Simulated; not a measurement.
At II, 84 electrons, occupied as [Hg] 6p4. All-electron calculation, Dirac Kohn-Sham, PBE, spin-unpolarised, spherical densities, point nucleus; open shells are shared between the two j in proportion to 2j + 1. Program: a radial shooting solver on a logarithmic mesh with Libxc functionals.

Radial electron density D(r) = 4 pi r^2 rho(r):

r (bohr)  D(r) (e/bohr)
0.003524          71.87
0.004135          83.24
0.004852          94.73
0.005694          105.6
0.006736          115.5
0.007905          122.5
0.009276          126.3
0.01089           126.5
0.01288           123.2
0.01511           118.1
0.01773           113.4
0.02081           111.9
0.02442           116.0
0.02889           127.2
0.0339            141.9
0.03978           155.3
0.04669           161.2
0.05523           155.8
0.06481           142.5
0.07606           130.6
0.08925           129.5
0.1056            141.0
0.1239            152.4
0.1454            148.9
0.1706            126.9
0.2018            99.49
0.2369            89.13
0.278             96.80
0.3262            105.4
0.3859            96.80
0.4528            73.21
0.5314            49.38
0.6236            35.69
0.7318            30.60
0.8657            26.95
1.016             21.42
1.192             15.07
1.399             10.02
1.655             6.742
1.942             4.872
2.279             3.476
2.674             2.266
3.164             1.238
3.713            0.5831
4.357            0.2261
5.113           0.06993
6.048           0.01515
7.097          0.002520
8.329         0.0002869

D(r) has 4 maxima, at r = 0.0101, 0.0471, 0.131, 0.331 bohr, and minima at 0.0202, 0.0837, 0.237 bohr, inside which lie 2.04, 11.02, 30.14 electrons.

Time and hardware: the run behind this took 0.15 s on one thread (processor not recorded).
